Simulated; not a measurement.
Values are calculated unless marked as measured or tabulated.
Species: the actinium ion Ac29+. Configuration: [Kr] 4d10 4f14.

Code: a radial shooting solver on a logarithmic mesh with Libxc functionals. Model: scalar-relativistic Kohn-Sham, LDA (Slater exchange, VWN5 correlation), spin-polarised, spherical densities, finite nucleus; Fermi nuclear charge, rms radius 5.6697 fm.

Energy parts (hartree):
total: -25301.7476
kinetic: 29375.5515
electron-nucleus: -61892.4808
Hartree: 7615.9751
exchange-correlation: -400.7934

Orbitals (lengths in bohr, moments of r in powers of bohr; <r^-3> diverges for s and p1/2):
| orbital | occ. | eigenvalue (hartree) | <1/r> | <r^-3> | <r> | <r^2> |
|---|---|---|---|---|---|---|
| 1s | 2 | -3959.552 | 115.6 | - | 0.01434 | 0.0002876 |
| 2s | 2 | -755.5409 | 27.24 | - | 0.06022 | 0.004312 |
| 2p | 6 | -639.9982 | 23.16 | 41320 | 0.05561 | 0.003788 |
| 3s | 2 | -210.1163 | 10.08 | - | 0.1552 | 0.02757 |
| 3p | 6 | -177.7114 | 8.923 | 9924 | 0.1585 | 0.02916 |
| 3d | 10 | -148.1153 | 8.315 | 1138 | 0.1439 | 0.02418 |
| 4s | 2 | -73.18580 | 4.425 | - | 0.3350 | 0.1265 |
| 4p | 6 | -62.45009 | 3.939 | 2629 | 0.3578 | 0.1451 |
| 4d | 10 | -51.16427 | 3.582 | 276.5 | 0.3689 | 0.1561 |
| 4f | 14 | -39.06811 | 3.270 | 62.54 | 0.3608 | 0.1509 |
| 5s | 0 | -35.04005 | 2.203 | - | 0.6447 | 0.4626 |
| 5p | 0 | -31.07237 | 2.002 | 850.0 | 0.6936 | 0.5372 |

The highest occupied level is 4f at -1063.1 eV. Summed over all electrons, <r^2> = 5.301 bohr^2, which gives a Langevin (diamagnetic) susceptibility term of -4.2 x 10^-6 cm^3/mol. The electron density at the nucleus is 5.276e+06 e/bohr^3 (large components only).

Cost: the run behind this needed 0.19 s of wall time on one thread (processor not recorded).
